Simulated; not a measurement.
Reactions of C$_{3}$H$_{7}$AlSi (`[AlH2][CH]=C1C[SiH2]1`).

Calculated with an electronic-structure code (gas phase, PBE0-D4/def2-TZVP geometries, no zero-point term in ΔE). CBS: MP2 limit from def2 TZ/QZ plus the TZ coupled-cluster correction, frozen cores. This one scheme is used for every species, atoms too. Double bonds are as drawn, so ΔE can hold a change between cis and trans. DFT in def2-TZVPP. No spin–orbit coupling; open shells (•) take unrestricted orbitals. Spin–orbit coupling would lower the free atoms: a little for Al, C, Si. One conformer a species, not always the lowest.

```tsv
reaction	CCSD/CBS(def2) (eV)	B2PLYP (eV)	CCSD(T)/CBS(def2) (eV)
`[AlH2]/[CH]=C1/C[SiH2]1` → `C=C=[C]([AlH2])[SiH3]`	-0.69	-0.76	-0.67
`[AlH2]/[CH]=C1/C[SiH2]1` → `CC1=C[SiH]1[AlH2]`	-0.25	-0.23	-0.25
`[AlH2]/[CH]=C1/C[SiH2]1` + `C/C=C/N` → `C/C=C\[NH][AlH2]` + `C=C1C[SiH2]1`	-0.97	-0.98	-0.96
`[AlH2]/[CH]=C1/C[SiH2]1` + `BBO` → `BB[O][AlH2]` + `C=C1C[SiH2]1`	-1.33	-1.35	-1.29
`[AlH2]/[CH]=C1/C[SiH2]1` + H₂ → `C=C1C[SiH2]1` + `[AlH3]`	-0.08	-0.07	-0.01
`[AlH2]/[CH]=C1/C[SiH2]1` + `CC(O)O` → `CC(O)[O][AlH2]` + `C=C1C[SiH2]1`	-1.28	-1.30	-1.25
`[AlH2]/[CH]=C1/C[SiH2]1` + `BO` → `O[BH][AlH2]` + `C=C1C[SiH2]1`	0.56	0.59	0.58
`[AlH2]/[CH]=C1/C[SiH2]1` + H–F → `F/C=C1/C[SiH2]1` + `[AlH3]`	0.92	0.79	0.95
`[AlH2]/[CH]=C1/C[SiH2]1` + CH₃NH₂ → `C[NH][AlH2]` + `C=C1C[SiH2]1`	-0.89	-0.92	-0.88
`[AlH2]/[CH]=C1/C[SiH2]1` → Al• + 3 C• + 7 H• + Si•	43.17	43.37	43.84
```

Largest T1 diagnostic: 0.018, for Al•.

Wall-clock times of runs on species here (2 to 13 atoms): PBE0-D4/def2-TZVPP single point (18 runs), 0.05 to 3.9 s each; PBE0-D4/def2-TZVP vibrational analysis (14 runs), 0.15 s to 3.6 min each. They ran on 2 to 4 threads of various AMD EPYC, Arm Neoverse and Intel Xeon processors (where recorded). Some hosts were shared with other jobs. The program was a development build.
